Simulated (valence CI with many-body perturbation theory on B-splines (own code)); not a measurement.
## Forbidden lines of Bk XCI

Calculated by relativistic CI+MBPT: five valence electrons over a frozen Dirac-Fock core [He], radial functions for each j: 9 s, 9 p, 8 d, 6 f, 3 g, 1 h, with the one-electron correlation potential Σ1, the two-electron term Σ2, the three-electron term Σ3, Breit, model QED; selected CI, second order for the rest (own B-spline code, finite nucleus).

The last digits are not significant, and no measured levels were compared; by estimate large intervals hold to a few tenths of a per cent, small ones and those within an open d or f shell to about a per cent. Among the levels kept, up to 1500 cm⁻¹ of a level comes from second order outside the variational space, and about a tenth of that is noise between levels of different J, which matters for small intervals.

Lines 51 to 76 of 76 in falling wavelength, among levels below 22771 eV, chosen from the decays that carry over 1 % of a level's rate. Wavelengths and rates use the calculated energies. Electric multipoles are in the length gauge, E1 and E2 with the static RPA response of the core. Weak lines are less certain than strong ones. Lines between different terms over intervals too small for the method are left out, as are lines whose strength nearly cancels. The highest levels of a list are the least certain.

Levels are named by their leading jj configuration (3d3/2^4 stands for four electrons in 3d with j = 3/2), which in mixed levels can hold well under half, so a name can repeat and another be missing. Letters in brackets count levels of one name in rising energy.

| λ vac (Å) | Upper | Lower | Type | A (s⁻¹) | Branch % |
| --- | --- | --- | --- | --- | --- |
| 0.7425 | (2s^2 2p1/2 2p3/2 3p3/2) J=1/2 [b] | (2s^2 2p1/2 2p3/2^2) J=3/2 | E2 | 5.03e+12 | 9.1 |
| 0.7283 | (2s 2p1/2^2 2p3/2 3d5/2) J=9/2 | (2s 2p1/2^2 2p3/2^2) J=5/2 | M2 | 7.01e+11 | 52.7 |
| 0.7283 | (2s 2p1/2^2 2p3/2 3d5/2) J=9/2 | (2s 2p1/2^2 2p3/2^2) J=5/2 | E3 | 4.60e+10 | 3.5 |
| 0.7261 | (2s^2 2p1/2 2p3/2 3d5/2) J=7/2 [a] | (2s^2 2p1/2 2p3/2^2) J=3/2 | M2 | 3.86e+11 | 1.9 |
| 0.7258 | (2s^2 2p1/2 2p3/2 3d5/2) J=9/2 | (2s^2 2p1/2 2p3/2^2) J=5/2 | M2 | 7.02e+11 | 47.2 |
| 0.7258 | (2s^2 2p1/2 2p3/2 3d5/2) J=9/2 | (2s^2 2p1/2 2p3/2^2) J=5/2 | E3 | 4.69e+10 | 3.2 |
| 0.5700 | (2s^2 2p1/2 2p3/2 3p3/2) J=5/2 [a] | (2s^2 2p1/2^2 2p3/2) J=3/2 | E2 | 1.53e+12 | 4.3 |
| 0.5700 | (2s^2 2p1/2 2p3/2 3p3/2) J=5/2 [a] | (2s^2 2p1/2^2 2p3/2) J=3/2 | M1 | 5.88e+11 | 1.7 |
| 0.5699 | (2s^2 2p1/2 2p3/2 3p3/2) J=1/2 [a] | (2s^2 2p1/2^2 2p3/2) J=3/2 | E2 | 3.64e+12 | 9.6 |
| 0.5698 | (2s^2 2p1/2 2p3/2 3p3/2) J=3/2 [a] | (2s^2 2p1/2^2 2p3/2) J=3/2 | E2 | 6.65e+12 | 17.0 |
| 0.5697 | (2s^2 2p1/2 2p3/2 3p3/2) J=7/2 | (2s^2 2p1/2^2 2p3/2) J=3/2 | E2 | 7.65e+12 | 19.5 |
| 0.5688 | (2s^2 2p1/2 2p3/2 3p3/2) J=3/2 [b] | (2s^2 2p1/2^2 2p3/2) J=3/2 | E2 | 7.73e+11 | 2.3 |
| 0.5688 | (2s^2 2p1/2 2p3/2 3p3/2) J=3/2 [b] | (2s^2 2p1/2^2 2p3/2) J=3/2 | M1 | 6.28e+11 | 1.9 |
| 0.5686 | (2s^2 2p1/2 2p3/2 3p3/2) J=5/2 [b] | (2s^2 2p1/2^2 2p3/2) J=3/2 | E2 | 6.00e+12 | 15.7 |
| 0.5676 | (2s^2 2p1/2 2p3/2 3p3/2) J=1/2 [b] | (2s^2 2p1/2^2 2p3/2) J=3/2 | E2 | 4.78e+12 | 8.6 |
| 0.5579 | (2s^2 2p1/2 2p3/2 3d5/2) J=7/2 [a] | (2s^2 2p1/2^2 2p3/2) J=3/2 | M2 | 7.96e+11 | 3.9 |
| 0.5573 | (2s^2 2p1/2 2p3/2 3d5/2) J=9/2 | (2s^2 2p1/2^2 2p3/2) J=3/2 | E3 | 1.57e+11 | 10.5 |
| 0.5539 | (2s 2p1/2^2 2p3/2 3d3/2) J=5/2 [a] | (2s^2 2p1/2^2 2p3/2) J=3/2 | E2 | 2.73e+13 | 4.9 |
| 0.5536 | (2s 2p1/2^2 2p3/2 3d3/2) J=7/2 | (2s^2 2p1/2^2 2p3/2) J=3/2 | E2 | 4.52e+13 | 18.6 |
| 0.5532 | (2s^2 2p1/2^2 4p3/2) J=3/2 | (2s^2 2p1/2^2 2p3/2) J=3/2 | E2 | 4.15e+12 | 2.5 |
| 0.5506 | (2s 2p1/2^2 2p3/2 3d3/2) J=5/2 [b] | (2s^2 2p1/2^2 2p3/2) J=3/2 | E2 | 2.99e+13 | 7.7 |
| 0.5506 | (2s 2p1/2^2 2p3/2 3d3/2) J=3/2 [b] | (2s^2 2p1/2^2 2p3/2) J=3/2 | E2 | 3.31e+13 | 3.5 |
| 0.5501 | (2s 2p1/2^2 2p3/2 3d3/2) J=1/2 [b] | (2s^2 2p1/2^2 2p3/2) J=3/2 | E2 | 4.61e+13 | 4.2 |
| 0.5463 | (2s^2 2p1/2^2 4f7/2) J=7/2 | (2s^2 2p1/2^2 2p3/2) J=3/2 | E2 | 4.01e+13 | 4.3 |
| 0.5450 | (2s 2p1/2^2 2p3/2 3d5/2) J=5/2 | (2s^2 2p1/2^2 2p3/2) J=3/2 | E2 | 4.12e+13 | 1.0 |
| 0.5445 | (2s 2p1/2^2 2p3/2 3d5/2) J=3/2 | (2s^2 2p1/2^2 2p3/2) J=3/2 | E2 | 8.37e+13 | 2.1 |

Timing: the calculation behind this needed 2.8 min of wall time on one thread of Arm Neoverse V1. The host was shared with other jobs, which can slow a run.
